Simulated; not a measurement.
Results of a calculation; reference values are marked as such.
All-electron atom: the neodymium ion Nd3+ in [Kr] 4d10 4f3.5 5s1.5 5p6 (fractional occupations, a model configuration).

Level of theory: Dirac Kohn-Sham, BLYP, spin-unpolarised, spherical densities, point nucleus; open shells fill j = l - 1/2 first (a radial shooting solver on a logarithmic mesh with Libxc functionals).

Energy parts (eV):
total: -262006.81
kinetic: 282599.64
electron-nucleus: -638583.06
Hartree: 100045.88
exchange-correlation: -6069.27

Orbitals (lengths in bohr, moments of r in powers of bohr; r(max) is where P^2 peaks; r(90%) holds 90 % of the orbital's charge):
orbital	occ.	eigenvalue (eV)	r(90%)	<r^4>	r(max)	<r^2>	small-component weight
1s1/2	2	-43397.34	0.0426	1.526e-06	0.01509	0.0007597	4.95e-02
2s1/2	2	-7039.989	0.156	0.0002479	0.08565	0.01197	1.08e-02
2p1/2	2	-6661.875	0.139	0.0001551	0.06507	0.008749	1.09e-02
2p3/2	4	-6141.589	0.147	0.0001966	0.07052	0.01000	1.02e-02
3s1/2	2	-1549.543	0.391	0.009932	0.2440	0.08096	3.35e-03
3p1/2	2	-1388.112	0.384	0.009167	0.2308	0.07598	3.30e-03
3p3/2	4	-1284.275	0.402	0.01096	0.2425	0.08334	3.10e-03
3d3/2	4	-1003.138	0.374	0.008219	0.1941	0.06760	2.98e-03
3d5/2	6	-980.6914	0.380	0.008689	0.1974	0.06968	2.93e-03
4s1/2	2	-330.7922	0.872	0.2518	0.5653	0.4159	1.05e-03
4p1/2	2	-269.8717	0.907	0.2925	0.5727	0.4420	9.76e-04
4p3/2	4	-247.2839	0.948	0.3488	0.5977	0.4826	9.11e-04
4d3/2	4	-147.1470	1.05	0.5262	0.6135	0.5683	7.58e-04
4d5/2	6	-143.1478	1.07	0.5569	0.6217	0.5845	7.41e-04
4f5/2	3.5	-29.3990	1.70	4.159	0.6534	1.276	4.02e-04
4f7/2	0	-28.9537	1.72	4.357	0.6583	1.304	3.96e-04
5s1/2	1.5	-66.6860	2.07	7.942	1.307	2.333	2.33e-04
5p1/2	2	-49.8220	2.33	12.64	1.423	2.901	1.88e-04
5p3/2	4	-46.4750	2.44	15.25	1.491	3.188	1.73e-04
5d3/2	0	-24.1670	3.42	57.34	1.933	6.003	9.27e-05
5d5/2	0	-23.8231	3.47	60.35	1.962	6.166	9.03e-05
6s1/2	0	-21.6012	4.63	202.1	3.090	12.05	5.40e-05

The highest occupied level is 4f5/2 at -29.399 eV. The density falls to 0.001 e/bohr^3 at r = 3.42 bohr.

The calculation behind this needed 0.13 s of wall time on one thread (processor not recorded).
